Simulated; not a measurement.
Species: Mo I. Configuration: [Kr] 4d5 5s1. Method: Dirac Kohn-Sham, PBEsol, spin-unpolarised, spherical densities, finite nucleus; open shells are shared between the two j in proportion to 2j + 1; Fermi nuclear charge, rms radius 4.4091 fm; computed with a radial shooting solver on a logarithmic mesh with Libxc functionals.

Radial electron density D(r) = 4 pi r^2 rho(r):

```
   r/bohr * D(r) (the largest magnitude, 64.7, reaches the edge; | marks zero)
  0.00407 |       *
  0.00556 |            *
 0.007535 |                  *
  0.01021 |                          *
  0.01395 |                                   *
  0.01891 |                                          *
  0.02562 |                                            *
  0.03473 |                                         *
  0.04744 |                                      *
   0.0643 |                                         *
  0.08714 |                                                   *
    0.119 |                                                      *
   0.1613 |                                           *
   0.2187 |                                  *
   0.2987 |                                        *
   0.4049 |                                      *
   0.5487 |                    *
   0.7496 |         *
    1.016 |         *
    1.377 |      *
    1.881 |  *
    2.549 | *
    3.455 |*
     4.72 *
    6.397 *
    8.669 *
    11.84 *
```

D(r) has 4 maxima, at r = 0.0248, 0.109, 0.342, 1.000 bohr, and minima at 0.0498, 0.220, 0.845 bohr, inside which lie 2.05, 11.13, 29.30 electrons.

Run time: the calculation behind this took 0.28 s of wall time on one thread (processor not recorded).
